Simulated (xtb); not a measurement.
C4H16Ga2N2, singlet, geometry from GFN2-xTB (such geometries of metal compounds can be far from the true shape); xtb with GFN1-xTB.

Here is a job for xtb.
```
$ xtb mol.xyz --gfn 1 --json

# file mol.xyz
24

Ga     1.48602766    -0.02870464     0.00277676
Ga    -1.48602811     0.02870452    -0.00252355
N      0.02735221     1.41668289     0.00722239
H      0.04076898     2.03652069    -0.80235586
H      0.03768029     2.02679436     0.82422060
C      2.29678491    -0.04527347     1.85729481
H      2.90717867    -0.93629458     2.02914745
H      1.50838124    -0.03041697     2.61620418
H      2.94112821     0.82134301     2.03000868
C      2.28608292    -0.04324711    -1.85631290
H      2.89525504    -0.93410565    -2.03310112
H      2.92920581     0.82359563    -2.03223986
H      1.49282297    -0.02755555    -2.61019969
N     -0.02737561    -1.41668884     0.00583406
H     -0.03788947    -2.03578903    -0.80435127
H     -0.04063103    -2.02754412     0.82223400
C     -2.30342741     0.04358567     1.84909087
H     -2.94838423    -0.82318670     2.01870474
H     -2.91443469     0.93445089     2.01956597
H     -1.51774898     0.02803671     2.61080744
C     -2.27941464     0.04494146    -1.86445493
H     -2.92190140    -0.82173964    -2.04347534
H     -1.48345757     0.02993521    -2.61550753
H     -2.88795063     0.93596164    -2.04261408
```

The log (banner, timings and long lists left out):

```
   ID    Z sym.   atoms
    1   31 Ga     1, 2
    2    7 N      3, 14
    3    1 H      4, 5, 7-9, 11-13, 15, 16, 18-20, 22-24
    4    6 C      6, 10, 17, 21

           -------------------------------------------------
          |                Calculation Setup                |
           -------------------------------------------------

molecular fragmentation (1/2 indicates fragments):
111111111111111111112222
# atoms in fragment 1/2:    20     4
 fragment masses (1/2) :      216.59       15.03
CMA distance (Bohr)    :   6.095
constraining FC (au)   :  0.0500

           -------------------------------------------------
          |                 G F N 1 - x T B                 |
           -------------------------------------------------

          ...................................................
          :                      SETUP                      :
          :.................................................:
          :  # basis functions                  76          :
          :  # atomic orbitals                  74          :
          :  # shells                           50          :
          :  # electrons                        48          :
          :  # halogen bonds                     0          :
          :  max. iterations                   250          :
          :  Hamiltonian                  GFN1-xTB          :
          :  restarted?                      false          :
          :  GBSA solvation                  false          :
          :  PC potential                    false          :
          :  electronic temp.          300.0000000     K    :
          :  accuracy                    1.0000000          :
          :  -> integral cutoff          0.2500000E+02      :
          :  -> integral neglect         0.1000000E-07      :
          :  -> SCF convergence          0.1000000E-05 Eh   :
          :  -> wf. convergence          0.2000000E-04 e    :
          :  Broyden damping             0.4000000          :
          :  net charge                          0          :
          :  unpaired electrons                  0          :
          ...................................................

 iter      E             dE          RMSdq      gap      omega  full diag
   1    -26.3954042 -0.263954E+02  0.713E+00    5.17       0.0  T
   2    -26.4207911 -0.253869E-01  0.436E+00    5.75       1.0  T
   3    -26.4215918 -0.800747E-03  0.388E-01    5.69       1.0  T
[...]
         :: total energy             -26.138371319248 Eh    ::
[...]
     #   Z sym  total        # sym  WBO       # sym  WBO       # sym  WBO
 ---------------------------------------------------------------------------
     1  31 Ga   3.176 --    10 C    0.863     6 C    0.863     3 N    0.546
                            14 N    0.546
     2  31 Ga   3.176 --    21 C    0.863    17 C    0.863     3 N    0.546
                            14 N    0.546
     3   7 N    3.209 --     4 H    0.937     5 H    0.937     2 Ga   0.546
                             1 Ga   0.546
     4   1 H    0.966 --     3 N    0.937
     5   1 H    0.966 --     3 N    0.937
     6   6 C    3.926 --     7 H    0.954     9 H    0.954     8 H    0.950
                             1 Ga   0.863    10 C    0.110
     7   1 H    1.002 --     6 C    0.954
     8   1 H    1.000 --     6 C    0.950
     9   1 H    1.002 --     6 C    0.954
    10   6 C    3.927 --    12 H    0.954    11 H    0.954    13 H    0.950
                             1 Ga   0.863     6 C    0.110
    11   1 H    1.003 --    10 C    0.954
    12   1 H    1.003 --    10 C    0.954
    13   1 H    1.000 --    10 C    0.950
    14   7 N    3.209 --    15 H    0.937    16 H    0.937     2 Ga   0.546
                             1 Ga   0.546
    15   1 H    0.966 --    14 N    0.937
    16   1 H    0.966 --    14 N    0.937
    17   6 C    3.926 --    19 H    0.954    18 H    0.954    20 H    0.950
                             2 Ga   0.863    21 C    0.110
    18   1 H    1.002 --    17 C    0.954
    19   1 H    1.002 --    17 C    0.954
    20   1 H    1.000 --    17 C    0.950
    21   6 C    3.927 --    22 H    0.954    24 H    0.954    23 H    0.950
                             2 Ga   0.863    17 C    0.110
    22   1 H    1.003 --    21 C    0.954
    23   1 H    1.000 --    21 C    0.950
    24   1 H    1.003 --    21 C    0.954
 ---------------------------------------------------------------------------

Topologies differ in total number of bonds
Writing topology from bond orders to xtbtopo.mol

 dipole moment from electron density (au)
     X       Y       Z
  -0.0000  -0.0000   0.0083  total (Debye):    0.021

           -------------------------------------------------
          | TOTAL ENERGY              -26.138371319248 Eh   |
          | GRADIENT NORM               0.022475576128 Eh/α |
          | HOMO-LUMO GAP               5.737226267320 eV   |
           -------------------------------------------------

normal termination of xtb
```
